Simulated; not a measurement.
## Nudged elastic band run: Si16H5Cl

Input:

```yaml
crystal:
  lattice:
    - [7.67918, 0.0, 0.0]
    - [3.83959, 6.650365, 0.0]
    - [0.0, 0.0, 18.418765]
  atoms:
    - { symbol: H, position: [0.1666667, 0.1666667, 0.0542925] }
    - { symbol: H, position: [0.6666667, 0.1666667, 0.0542925] }
    - { symbol: H, position: [0.1666667, 0.6666667, 0.0542925] }
    - { symbol: H, position: [0.6666667, 0.6666667, 0.0542925] }
    - { symbol: Si, position: [0.1666667, 0.1666667, 0.1357311] }
    - { symbol: Si, position: [0.6666667, 0.1666667, 0.1357311] }
    - { symbol: Si, position: [0.1666667, 0.6666667, 0.1357311] }
    - { symbol: Si, position: [0.6666667, 0.6666667, 0.1357311] }
    - { symbol: Si, position: [-0.16755425, 0.33393706, 0.17458733] }
    - { symbol: Si, position: [0.33283153, 0.33260296, 0.17793904] }
    - { symbol: Si, position: [-0.16450488, 0.83571979, 0.18053152] }
    - { symbol: Si, position: [0.33367339, 0.83242823, 0.17635951] }
    - { symbol: Si, position: [-0.1782666, 0.32242373, 0.30099303] }
    - { symbol: Si, position: [0.33115958, 0.30549075, 0.30489632] }
    - { symbol: Si, position: [-0.20662055, 0.82074873, 0.31158859] }
    - { symbol: Si, position: [0.33378669, 0.82500342, 0.30401471] }
    - { symbol: Si, position: [-0.01358193, -0.02687917, 0.31384836] }
    - { symbol: Si, position: [0.47558975, -0.00528087, 0.36900992] }
    - { symbol: Si, position: [-0.00376834, 0.47985848, 0.34524179] }
    - { symbol: Si, position: [0.48714046, 0.48663172, 0.3417851] }
    - { symbol: Cl, position: [0.50160588, 0.48919064, 0.45555176] }
    - { symbol: H, position: [0.99257416, 0.47494597, 0.42666863] }
basis:
  ecutwfc: 420.0
kpoints:
  mp_grid: { grid: [2, 2, 1] }
hamiltonian:
  xc: pbe
  dispersion: d3bj
  pseudopotentials: { kind: paw, paw: { folder: soft_1 } }
scf:
  occupations: { method: gaussian, width: 0.05 }
  lower_state_search: "off"
neb:
  images: 5
  f_tol: 0.05
  initial_path: idpp
  max_iterations: 31
  constraints: [{ sites: [0, 1, 2, 3, 4, 5, 6, 7] }]
  final_atoms:
    - { symbol: H, position: [0.16666666, 0.16666666, 0.05429246] }
    - { symbol: H, position: [0.66666664, 0.16666666, 0.05429246] }
    - { symbol: H, position: [0.16666666, 0.66666663, 0.05429246] }
    - { symbol: H, position: [0.66666664, 0.66666663, 0.05429246] }
    - { symbol: Si, position: [0.16666666, 0.16666666, 0.13573114] }
    - { symbol: Si, position: [0.66666664, 0.16666666, 0.13573114] }
    - { symbol: Si, position: [0.16666666, 0.66666663, 0.13573114] }
    - { symbol: Si, position: [0.66666664, 0.66666663, 0.13573114] }
    - { symbol: Si, position: [-0.16750601, 0.33370885, 0.17454532] }
    - { symbol: Si, position: [0.33336564, 0.33400908, 0.17653447] }
    - { symbol: Si, position: [-0.16463971, 0.82905891, 0.18007964] }
    - { symbol: Si, position: [0.33300614, 0.83447274, 0.177872] }
    - { symbol: Si, position: [-0.17613175, 0.35262015, 0.30111775] }
    - { symbol: Si, position: [0.33639384, 0.33801732, 0.30444272] }
    - { symbol: Si, position: [-0.20321558, 0.88179125, 0.31090051] }
    - { symbol: Si, position: [0.33274301, 0.86118011, 0.30491602] }
    - { symbol: Si, position: [-0.0018731, 0.0207528, 0.34540459] }
    - { symbol: Si, position: [0.4792556, 0.02567634, 0.36875001] }
    - { symbol: Si, position: [-0.0105121, 0.53623571, 0.31389914] }
    - { symbol: Si, position: [0.48900914, 0.52406659, 0.34191559] }
    - { symbol: Cl, position: [0.50330909, 0.50805346, 0.45565863] }
    - { symbol: H, position: [-0.0068657, 1.02975211, 0.42677593] }
  order_check: true
```

Command:

```bash
$ dft run input.yaml --threads 1 --pin off --max-ram 3072MiB --backend cpu --events-out ev --progress --plain --runs-dir out
```

Output, in part (warnings, iteration lines):

```
NEB end point (image 0): max|allowed force component| = 1.996e-2 eV/Å (the criterion of neb.relax_end_points is 1.000e-2)
NEB end point (image 6): max|allowed force component| = 1.190e-2 eV/Å (the criterion of neb.relax_end_points is 1.000e-2)
WARN: dispersion: an atom stands within reach of a switch of its C6 between two reference coordination numbers of its element: through that C6 alone, e_disp changes by 0.025 eV or more while the distances to its neighbours run over a stretch of 0.05 Å that contains this geometry (sites counted from …
NEB iter   1: max|band force component| = 1.422e0 eV/Å  barrier→ = 4.3625 eV  barrier← = 4.3630 eV  Δτ_max = 0.2000 Å  (82 SCF iters)
NEB iter   2: max|band force component| = 1.304e0 eV/Å  barrier→ = 3.9946 eV  barrier← = 3.9951 eV  Δτ_max = 0.2000 Å  (54 SCF iters)
NEB iter   3: max|band force component| = 1.102e0 eV/Å  barrier→ = 3.7042 eV  barrier← = 3.7047 eV  Δτ_max = 0.2000 Å  (53 SCF iters)
NEB iter   4: max|band force component| = 1.536e0 eV/Å  barrier→ = 3.3419 eV  barrier← = 3.3424 eV  Δτ_max = 0.2000 Å  (51 SCF iters)
NEB iter   5: max|band force component| = 2.164e0 eV/Å  barrier→ = 2.8523 eV  barrier← = 2.8528 eV  Δτ_max = 0.2000 Å  (50 SCF iters)
NEB iter   6: max|band force component| = 2.317e0 eV/Å  barrier→ = 2.2574 eV  barrier← = 2.2578 eV  Δτ_max = 0.2000 Å  (53 SCF iters)
NEB iter   7: max|band force component| = 1.460e0 eV/Å  barrier→ = 1.6750 eV  barrier← = 1.6755 eV  Δτ_max = 0.2000 Å  (49 SCF iters)
NEB iter   8: max|band force component| = 1.569e0 eV/Å  barrier→ = 1.2715 eV  barrier← = 1.2719 eV  Δτ_max = 0.1044 Å  (48 SCF iters)
[... lines left out ...]
NEB iter  31: max|band force component| = 1.227e0 eV/Å  barrier→ = 1.1537 eV  barrier← = 1.1542 eV  CI = image 5  Δτ_max = 0.0990 Å  (34 SCF iters)
Error: NEB band did not converge after 31 iterations: max|band force component| = 1.23e0 eV/Å (threshold 5.0e-2); raise `neb.max_iterations` in a new run, which can start from the last band evaluated (`neb.initial_path`, with `crystal.atoms` and `neb.final_atoms` set to its first and last images), …
```

It did not converge within its limit. The band didn't meet its force threshold, so its energies are provisional: the largest band force was still 1.23 eV/Å, and over the last iterations the top stayed at 1.15 eV. Neighbouring images lie up to 2.7 Å apart, so the band is torn or far too coarse. Limits of this set-up: coarse k mesh, thin slab, slab without dipole correction.

Final band (atoms are numbered from 1 in the order of the input):

```tsv
image	path coordinate (Å)	energy (eV)	Si19–H22 (Å)	Si17–H22 (Å)
0	0.00	0.00	1.50	4.33
1	2.64	0.75	1.55	4.15
2	5.29	0.07	3.58	4.25
3	7.93	0.19	3.53	4.49
4	10.59	0.00	4.33	3.88
5	13.25	1.15	4.09	1.91
6	15.82	0.00	4.33	1.50
```

The run took 36 min on 1 thread of Arm Neoverse V1, on a shared host, peak memory 1.4 GiB.
